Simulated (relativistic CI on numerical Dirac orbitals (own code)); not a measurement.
Calculated levels, Fr XI

These numbers are calculated, not measured: Dirac-Coulomb-Breit CI, orbitals from a KLI potential per configuration, a model potential for QED, unscaled Slater integrals (own radial code, finite nucleus).

Configurations in the expansion (outside the closed core [Kr] 4d10 4f14): 5s2 5p6 5d9, 5s2 5p6 5d8 6s, 5s2 5p6 5d8 5f, 5s2 5p5 5d10, 5s2 5p6 5d8 6p, 5s2 5p6 5d8 5g, 5s2 5p6 5d7 6s 6p, 5s2 5p6 5d7 5f 6s, 5s 5p6 5d10, 5s2 5p6 5d8 6d, 5s2 5p5 5d9 5f, 5s2 5p6 5d8 7s, 5s2 5p6 5d8 7p, 5s2 5p6 5d8 6f, 5s2 5p5 5d9 5g, 5s2 5p5 5d9 6s, 5s 5p6 5d9 5f, 5s2 5p6 5d8 8p, 5s2 5p6 5d7 5g 6p, 5s2 5p6 5d8 7f, 5s2 5p6 5d8 8f, 5s2 5p5 5d9 6d, 5s2 5p5 5d9 7s, 5s 5p6 5d8 6s 6p, 5s2 5p6 5d7 6s2, 5s2 5p6 5d6 5f 6s2, 5s2 5p6 5d6 6s2 6p, 5s2 5p6 5d6 5g 6s2. Double excitations out of closed p, d and f shells are left out; levels of such configurations are missing from the list, as are those of other unlisted configurations, and high levels can miss mixing partners.

The lowest level is 5s2 5p6 5d9 2D_5/2, with 100 % of that term; Hund's rules for 5s2 5p6 5d9 give 2D with J = 5/2, in agreement.

```tsv
No.	Configuration	Term	J	E (eV)	%	Next component (%)	Landé g
1	5s2 5p6 5d9	2D	5/2	0.0000	100		1.199
2	5s2 5p6 5d9	2D	3/2	5.3248	100		0.798
3	5d8(3F) 6s	4F	9/2	45.3074	93	7 2G	1.318
4	5d8(3F) 6s	2F	7/2	46.5860	50	41 4F	1.158
5	5d8(1D) 6s	2D	5/2	47.3967	45	44 4P	1.350
6	5d8(1D) 6s	2D	3/2	47.8579	53	20 2P	0.909
7	5d8(3P) 6s	4P	1/2	50.6468	63	29 2S	2.312
8	5d8(3F) 6s	4F	5/2	50.8057	75	17 2F	1.044
9	5d8(3F) 6s	4F	7/2	50.8248	58	40 2F	1.192
10	5d8(3P) 6s	4P	3/2	52.3366	63	27 4F	1.316
11	5d8(3F) 6s	2F	5/2	52.5843	41	41 4P	1.220
12	5d8(3P) 6s	2P	3/2	53.4607	54	28 4P	1.272
13	5d8(1G) 6s	2G	9/2	53.8006	93	7 4F	1.126
14	5d8(1G) 6s	2G	7/2	53.9923	89	10 2F	0.916
15	5d8(3P) 6s	2P	1/2	54.1929	77	19 4P	1.094
16	5d8(1D) 6s	2D	3/2	57.1188	44	36 4F	0.765
17	5d8(3F) 6s	2F	5/2	57.4502	39	37 2D	1.068
18	5d8(1S) 6s	2S	1/2	62.2263	67	18 4P	1.929
19	5d8(3F) 6p	4D°	7/2	62.4751	55	20 4F°	1.309
20	5d8(3F) 6p	2G°	9/2	62.9933	40	30 4G°	1.165
21	5d8(1D) 6p	2D°	3/2	64.1751	32	28 2P°	1.244
22	5d8(1D) 6p	2F°	5/2	64.3933	38	26 2D°	1.076
23	5d8(1S) 6p	2P°	1/2	67.2113	49	34 4D°	0.708
24	5d8(3F) 6p	4G°	7/2	67.7151	58	18 2G°	1.019
25	5d8(3F) 6p	4D°	5/2	67.7410	36	35 4F°	1.115
26	5d8(3P) 6p	4D°	3/2	68.9946	37	22 4P°	1.171
27	5d8(3P) 6p	4P°	1/2	69.4565	59	28 4D°	1.824
28	5d8(3F) 6p	4G°	5/2	69.5817	23	21 2D°	1.070
29	5d8(1G) 6p	2H°	9/2	70.5168	75	17 2G°	0.967
30	5d8(3P) 6p	4D°	3/2	70.5878	36	23 2P°	1.253
31	5d8(1G) 6p	2F°	7/2	70.9201	55	29 2G°	1.106
32	5d8(3F) 6p	4G°	11/2	71.6010	90	8 2H°	1.257
33	5d8(3F) 6p	4F°	9/2	72.4157	61	36 2G°	1.249
34	5d8(3F) 6p	2F°	7/2	72.5425	65	26 4D°	1.220
35	5d8(3F) 6p	2D°	5/2	72.8229	67	16 2F°	1.170
36	5d8(1D) 6p	2D°	5/2	73.5276	40	26 4P°	1.207
37	5d8(3F) 6p	4G°	5/2	73.9013	38	32 2D°	0.894
38	5d8(1D) 6p	2F°	7/2	74.2113	49	34 4D°	1.215
39	5d8(1D) 6p	2D°	3/2	74.3318	34	31 2P°	1.158
40	5d8(1D) 6p	2P°	1/2	74.4770	53	24 2S°	0.866
41	5d8(1D) 6p	2P°	3/2	75.0288	48	34 4F°	0.968
42	5d8(3F) 6p	4G°	9/2	76.8230	65	27 2G°	1.166
43	5d8(3F) 6p	4D°	5/2	76.9096	34	28 2F°	1.168
44	5d8(3F) 6p	4F°	7/2	77.2932	53	15 2G°	1.158
45	5d8(1S) 6p	2P°	3/2	77.3414	30	25 2D°	1.346
```

Energies count from the lowest computed level; ° marks odd parity. Percentages are summed over parent terms; the parents shown are those of the largest component, closed shells are left out there.

The mean weight of the leading LS term, summed over parents, in these 45 levels is 56 %, and that of the leading jj configuration (from the same eigenvectors) 92 %, so jj coupling describes them better and the LS labels are nominal.

At this charge transitions that keep the count of f electrons are usually good to a few per cent. Terms inside the open d or f shell come out 10 to 20 % too wide with unscaled integrals. Levels and lines within the n = 5 or 6 shells can be off by up to 10 % or somewhat more, and those that change n by about 2 %, since core polarisation is missing. Levels that differ in their count of f electrons can be misplaced by several ten thousand cm⁻¹, since the correlation energy of f electrons is missing or only estimated; rates across such gaps can be off by orders of magnitude.

LS names give the leading component of a level, which can be under half, so a name can repeat, a term be missing and a line seem to break the LS rules.

The calculation behind this took 7 s of wall time on one thread of Intel Xeon Platinum 8488C (Sapphire Rapids). The host was shared, so the time is rough.
